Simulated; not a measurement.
Consider the hydrogenolysis of a Zn–S bond: `C[CH2][Zn][SH]` + H₂ → `C[CH2][ZnH]` + H₂S.

Isolated molecules relaxed with PBE0-D4/def2-TZVP; ΔE leaves out vibrations. CCSD(T)/CBS is the MP2 limit (def2-TZVPP, def2-QZVPP) plus CCSD(T) − MP2 in def2-TZVPP, frozen cores. This one scheme is used for every species. Functionals use def2-TZVPP. B3LYP here is the variant with VWN-RPA as its local correlation; programs differ in this. HSE06 is defined as in plane-wave codes. Scalar relativity is left out up to krypton. One conformer a species, not always the lowest.

```tsv
level	ΔE (eV)
B3LYP-D4	0.84
r2SCANh	0.90
HSE06	0.85
BHLYP	0.80
```

(1) What does CCSD(T)/CBS give? (Best estimate.)

Largest T1 diagnostic among the species: 0.013.

## Answers

(1) The program gave: +0.93 eV. The listed levels differ from it by -0.09, -0.03, -0.08, -0.13 eV.

Leaving LDA and LC-ωPBE aside and taking each functional with its dispersion term where it has one, the values, not all of them listed here, spread over 0.15 eV, from B97M-V to r2SCAN-D4. In def2-TZVPP, CCSD(T) changes the Hartree–Fock value by +0.08 eV (the triples alone add +0.04 eV) and MP2 by +0.17 eV.

Wall times of runs on species here (2 to 10 atoms): CCSD(T)/def2-TZVPP single point (2 runs), 0.1 to 0.3 s each on 2 threads; PBE0-D4/def2-TZVP vibrational analysis (4 runs), 0.15 s to 7.7 min each on 2 to 4 threads. The processor was Arm Neoverse V2 (where recorded). Some hosts were shared, and the program was a development build.
